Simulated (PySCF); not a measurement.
Isomers of C4H9ClO2Si2, mass 179.983 u with the commonest isotopes. Level of theory: PBE0/pcSseg-1 in PySCF (dipole) on a GFN2-xTB geometry, gas phase. One conformer each, none proved a minimum here; rigid rotors.

**Question.** Order these by rotational constant B, largest first.
A. `[O:1]=[CH:2][O:3][C@@H:4]1[SiH2:5][SiH2:6][CH2:7][C@@H:8]1[Cl:9]` with O1–C2–O3–C4 0°, C2–O3–C4–Si5 -159°, O3–C4–Si5–Si6 -151°, C4–Si5–Si6–C7 2°, Si5–Si6–C7–C8 26°, Si6–C7–C8–Cl9 63°
B. `[CH3:1][C:2](=[O:3])[C@@H:4]1[CH2:5][Si@@H:6]([Cl:7])[O:8][SiH2:9]1` with C1–C2–C4–C5 -154°, C2–C4–C5–Si6 -68°, C4–C5–Si6–Cl7 -141°, C5–Si6–O8–Si9 8°, Si6–O8–Si9–C4 13°
C. `[CH3:1][C:2](=[O:3])[C@@H:4]1[CH2:5][SiH2:6][O:7][Si@H:8]1[Cl:9]` with C1–C2–C4–C5 -154°, C2–C4–C5–Si6 -73°, C4–C5–Si6–O7 -31°, C5–Si6–O7–Si8 10°, Si6–O7–Si8–Cl9 -106°
D. `[O:1]=[CH:2][O:3][C@@H:4]1[SiH2:5][SiH2:6][CH2:7][C@H:8]1[Cl:9]` with O1–C2–O3–C4 3°, C2–O3–C4–Si5 -33°, O3–C4–Si5–Si6 -147°, C4–Si5–Si6–C7 -2°, Si5–Si6–C7–C8 28°, Si6–C7–C8–Cl9 -175°
E. `[O:1]=[C:2]([OH:3])/[CH:4]=[CH:5]/[C@H:6]([Cl:7])[SiH2:8][SiH3:9]` with O1–C2–O3–H 0°, O1–C2–C4–C5 2°, C4–C5–C6–Cl7 -147°, C5–C6–Si8–Si9 172°
F. `[SiH3:1][O:2][CH2:3][O:4][C:5]1=[C:6]([SiH2:7][Cl:8])[CH2:9]1` with Si1–O2–C3–O4 41°, O2–C3–O4–C5 68°, C3–O4–C5–C6 3°, C5–C6–Si7–Cl8 97°

**Answer.** D (970.6 MHz), C (892.1 MHz), A (740.4 MHz), B (680.2 MHz), F (483.7 MHz), E (385.5 MHz).

**Question.** Order these by rotational constant A, largest first.
A. `[O:1]=[CH:2][O:3][C@@H:4]1[SiH2:5][SiH2:6][CH2:7][C@@H:8]1[Cl:9]` with O1–C2–O3–C4 0°, C2–O3–C4–Si5 -159°, O3–C4–Si5–Si6 -151°, C4–Si5–Si6–C7 2°, Si5–Si6–C7–C8 26°, Si6–C7–C8–Cl9 63°
B. `[SiH3:1][O:2][CH2:3][O:4][C:5]1=[C:6]([SiH2:7][Cl:8])[CH2:9]1` with Si1–O2–C3–O4 41°, O2–C3–O4–C5 68°, C3–O4–C5–C6 3°, C5–C6–Si7–Cl8 97°
C. `[CH3:1][C:2](=[O:3])[C@@H:4]1[CH2:5][Si@@H:6]([Cl:7])[O:8][SiH2:9]1` with C1–C2–C4–C5 -154°, C2–C4–C5–Si6 -68°, C4–C5–Si6–Cl7 -141°, C5–Si6–O8–Si9 8°, Si6–O8–Si9–C4 13°
D. `[O:1]=[CH:2][O:3][C@@H:4]1[SiH2:5][SiH2:6][CH2:7][C@H:8]1[Cl:9]` with O1–C2–O3–C4 3°, C2–O3–C4–Si5 -33°, O3–C4–Si5–Si6 -147°, C4–Si5–Si6–C7 -2°, Si5–Si6–C7–C8 28°, Si6–C7–C8–Cl9 -175°
E. `[CH3:1][C:2](=[O:3])[C@@H:4]1[CH2:5][SiH2:6][O:7][Si@H:8]1[Cl:9]` with C1–C2–C4–C5 -154°, C2–C4–C5–Si6 -73°, C4–C5–Si6–O7 -31°, C5–Si6–O7–Si8 10°, Si6–O7–Si8–Cl9 -106°
F. `[O:1]=[C:2]([OH:3])/[CH:4]=[CH:5]/[C@H:6]([Cl:7])[SiH2:8][SiH3:9]` with O1–C2–O3–H 0°, O1–C2–C4–C5 2°, C4–C5–C6–Cl7 -147°, C5–C6–Si8–Si9 172°

**Answer.** C (2132 MHz), F (1957 MHz), B (1647 MHz), A (1526 MHz), E (1373 MHz), D (1088 MHz).

**Question.** Order these by dipole moment, smallest first.
A. `[CH3:1][C:2](=[O:3])[C@@H:4]1[CH2:5][SiH2:6][O:7][Si@H:8]1[Cl:9]` with C1–C2–C4–C5 -154°, C2–C4–C5–Si6 -73°, C4–C5–Si6–O7 -31°, C5–Si6–O7–Si8 10°, Si6–O7–Si8–Cl9 -106°
B. `[O:1]=[CH:2][O:3][C@@H:4]1[SiH2:5][SiH2:6][CH2:7][C@H:8]1[Cl:9]` with O1–C2–O3–C4 3°, C2–O3–C4–Si5 -33°, O3–C4–Si5–Si6 -147°, C4–Si5–Si6–C7 -2°, Si5–Si6–C7–C8 28°, Si6–C7–C8–Cl9 -175°
C. `[O:1]=[C:2]([OH:3])/[CH:4]=[CH:5]/[C@H:6]([Cl:7])[SiH2:8][SiH3:9]` with O1–C2–O3–H 0°, O1–C2–C4–C5 2°, C4–C5–C6–Cl7 -147°, C5–C6–Si8–Si9 172°
D. `[CH3:1][C:2](=[O:3])[C@@H:4]1[CH2:5][Si@@H:6]([Cl:7])[O:8][SiH2:9]1` with C1–C2–C4–C5 -154°, C2–C4–C5–Si6 -68°, C4–C5–Si6–Cl7 -141°, C5–Si6–O8–Si9 8°, Si6–O8–Si9–C4 13°
E. `[SiH3:1][O:2][CH2:3][O:4][C:5]1=[C:6]([SiH2:7][Cl:8])[CH2:9]1` with Si1–O2–C3–O4 41°, O2–C3–O4–C5 68°, C3–O4–C5–C6 3°, C5–C6–Si7–Cl8 97°
F. `[O:1]=[CH:2][O:3][C@@H:4]1[SiH2:5][SiH2:6][CH2:7][C@@H:8]1[Cl:9]` with O1–C2–O3–C4 0°, C2–O3–C4–Si5 -159°, O3–C4–Si5–Si6 -151°, C4–Si5–Si6–C7 2°, Si5–Si6–C7–C8 26°, Si6–C7–C8–Cl9 63°

**Answer.** B (0.75 D), F (1.62 D), E (2.34 D), C (2.62 D), A (2.97 D), D (4.79 D).

```tsv
SMILES	point group	Ia (u·Å²)	Ib (u·Å²)	Ic (u·Å²)	κ	μa (D)	μb (D)	μc (D)
O=CO[C@@H]1[SiH2][SiH2]C[C@@H]1Cl	C1	331.08	682.56	765.35	-0.82	1.29	0.96	0.22
O=CO[C@@H]1[SiH2][SiH2]C[C@H]1Cl	C1	464.29	520.71	950.53	0.58	0.33	0.57	0.37
CC(=O)[C@@H]1C[SiH2]O[Si@H]1Cl	C1	368.04	566.52	779.69	-0.33	0.78	2.15	1.90
CC(=O)[C@@H]1C[Si@@H](Cl)O[SiH2]1	C1	237.01	743.01	833.82	-0.90	3.95	0.82	2.57
[SiH3]OCOC1=C([SiH2]Cl)C1	C1	306.88	1044.73	1125.09	-0.94	2.32	0.05	0.27
O=C(O)/C=C/[C@H](Cl)[SiH2][SiH3]	C1	258.25	1311.03	1462.20	-0.95	0.64	2.02	1.53
```

Timing: 6 timed runs behind this (PBE0/pcSseg-1 NMR shielding; inputs of 18 atoms) took 52 to 94 s of wall time each (median 53 s), on one thread of Arm Neoverse N1 or Arm Neoverse V1. The hosts were shared with other jobs, which can slow a run.
